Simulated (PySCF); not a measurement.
Species: C3H11AlO2S2.
Geometry (PBE0-D3(BJ)/def2-SVP, Å), atoms numbered from 1 in this order:
```
atom  x, y, z in Å
C1    -1.402    1.514   -0.980
S2    -1.132   -0.275   -0.983
Al3   -2.895   -1.059    0.594
C4     0.227   -0.449    0.186
S5     1.781    0.142   -0.538
C6     3.000   -0.351    0.663
O7     1.725    1.603   -0.552
O8     2.014   -0.609   -1.761
H9    -1.618    1.859    0.040
H10   -2.274    1.682   -1.625
H11   -0.514    2.013   -1.386
H12   -2.522    0.002    1.745
H13   -4.198   -0.794   -0.291
H14   -2.326   -2.546    0.783
H15    0.021    0.102    1.117
H16    0.325   -1.526    0.389
H17    3.951    0.021    0.259
H18    3.021   -1.446    0.734
H19    2.785    0.125    1.628
```

The closed-shell ground state was solved at several levels (PySCF, density fitting, gas phase, non-relativistic).

```csv
level,basis functions,HOMO (eV),LUMO (eV),gap (eV),dipole (D)
HF/pcSseg-1,212,-11.07,2.68,13.75,4.00
CAM-B3LYP/def2-SVPD,272,-9.30,0.38,9.68,3.65
```

(1) What might PBE0/pcSseg-1 (212 basis functions) give for the same quantities?

(2) Over all these levels, which gives the widest orbital gap and which the narrowest?

(3) How far do the dipole and the HOMO energy spread over the levels?

Results:

(1) HOMO -7.92 eV, LUMO -0.45 eV, gap 7.47 eV, dipole 3.73 D.

(2) HF/pcSseg-1 (Hartree–Fock, all exact exchange) has the widest, 13.75 eV, and PBE0/pcSseg-1 (global hybrid, 25 % exact exchange) the narrowest, 7.47 eV. The two share the basis. From the narrowest to the widest the HOMO moves by -3.15 eV and the LUMO by +3.13 eV. The HOMO need not be the same orbital at Hartree–Fock and at DFT levels.

(3) The dipole runs from 3.65 to 4.00 D (mean 3.79 D) and the HOMO from -11.07 to -7.92 eV.

One conformer stands for the species.

Wall-clock times with 19 atoms in the input: HF/pcSseg-1 NMR shielding, 22 s; PBE0/pcSseg-1 NMR shielding, 41 s; TDDFT CAM-B3LYP/def2-SVPD, 10 min. They ran on one thread of Arm Neoverse V1. The times give a sense of scale, and aren't a controlled comparison. The hosts were shared with other jobs.
